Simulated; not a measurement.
Harmonic frequencies (cm⁻¹) at PBE0-D4/def2-TZVP from the program: 134, 196, 283, 438, 482, 574, 632, 652, 685, 924, 983, 1032, 1668, 2234, 2246.

Which molecule is it?
A. `N=C1S[SiH]1Cl`
B. `O[CH2][ZnH]`
C. `C#C[SiH](Cl)Cl`
D. `ClC1=C(Cl)[SiH2]1`

D.

Wall-clock times of runs on species here: PBE0-D4/def2-TZVP vibrational analysis (4 runs), 85 s to 4.8 min each. They ran on 2 threads of Arm Neoverse V1 or Intel Xeon 6975P-C (where recorded). Some shared hosts; development build.
